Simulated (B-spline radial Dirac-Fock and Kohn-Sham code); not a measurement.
# Magnetic form factor of the 5f shell of Lr¹⁹⁺

System: Lr¹⁹⁺, [Xe] 4f14 5d10 5f4 6s2.

The computed values come from a B-spline atomic structure program: Dirac-Fock orbitals of the configuration average with a finite nucleus. ⟨j_K⟩ is the integral of the 5f radial density with the spherical Bessel function j_K(4πsr), s = sin θ/λ.

Hund's rules give S = 2, L = 6, J = 4 for 5f4, so g = 0.600, and the dipole approximation is F = ⟨j0⟩ + C₂⟨j2⟩ with C₂ = (2 − g)/g = 2.333.

```tsv
s (Å⁻¹)	⟨j0⟩	⟨j2⟩	⟨j4⟩	⟨j6⟩	F (dipole)
0	1.0000	0.0000	0.0000	0.0000	1.0000
0.06	0.9828	0.0069	0.0000	0.0000	0.9988
0.07	0.9766	0.0093	0.0000	0.0000	0.9983
0.08	0.9695	0.0121	0.0001	0.0000	0.9978
0.1	0.9528	0.0187	0.0001	0.0000	0.9964
0.13	0.9214	0.0310	0.0004	0.0000	0.9936
0.16	0.8831	0.0457	0.0008	0.0000	0.9896
0.2	0.8228	0.0683	0.0019	0.0000	0.9821
0.24	0.7540	0.0932	0.0038	0.0001	0.9714
0.3	0.6404	0.1319	0.0084	0.0003	0.9482
0.37	0.5019	0.1742	0.0173	0.0010	0.9085
0.46	0.3329	0.2154	0.0341	0.0030	0.8356
0.56	0.1776	0.2363	0.0582	0.0077	0.7289
0.7	0.0375	0.2207	0.0934	0.0197	0.5524
0.86	-0.0231	0.1613	0.1211	0.0396	0.3532
1.06	-0.0136	0.0769	0.1242	0.0650	0.1658
1.32	0.0279	0.0095	0.0888	0.0814	0.0499
```

Radial moments of the shell: ⟨r²⟩ = 0.6546, ⟨r⁴⟩ = 0.6383, ⟨r⁶⟩ = 0.8534 in powers of bohr.
